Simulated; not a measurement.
The numbers below are computed, except where a source is named.
All-electron atom: Dy+ in [Xe] 4f10 6s1. Code: a radial shooting solver on a logarithmic mesh with Libxc functionals. Model: Dirac Kohn-Sham, BLYP, spin-unpolarised, spherical densities, point nucleus; open shells are shared between the two j in proportion to 2j + 1.

Unscreened Slater integrals over Kohn-Sham orbitals (cm^-1). Large and small components are both included.

F0(6s1/2,6s1/2): 53469
F0(6s1/2,4f7/2): 69463
G3(6s1/2,4f7/2): 2809.0
F0(6s1/2,4f5/2): 69561
G3(6s1/2,4f5/2): 2686.9
F0(6s1/2,5p3/2): 66339
G1(6s1/2,5p3/2): 5698.1
F0(4f7/2,4f7/2): 236240
F2(4f7/2,4f7/2): 108300
F4(4f7/2,4f7/2): 67236
F6(4f7/2,4f7/2): 48178
F0(4f7/2,4f5/2): 238610
F2(4f7/2,4f5/2): 109570
F4(4f7/2,4f5/2): 68054
G2(4f7/2,4f5/2): 109310
G4(4f7/2,4f5/2): 67901
G6(4f7/2,4f5/2): 48665
F0(4f7/2,5p3/2): 149590
F2(4f7/2,5p3/2): 51044
G2(4f7/2,5p3/2): 28285
G4(4f7/2,5p3/2): 21266
F0(4f5/2,4f5/2): 241030
F2(4f5/2,4f5/2): 110880
F4(4f5/2,4f5/2): 68904
F0(4f5/2,5p3/2): 150280
F2(4f5/2,5p3/2): 50665
G2(4f5/2,5p3/2): 27543
G4(4f5/2,5p3/2): 20804
F0(5p3/2,5p3/2): 125300
F2(5p3/2,5p3/2): 67017

The run behind this took 0.24 s on one thread (processor not recorded).
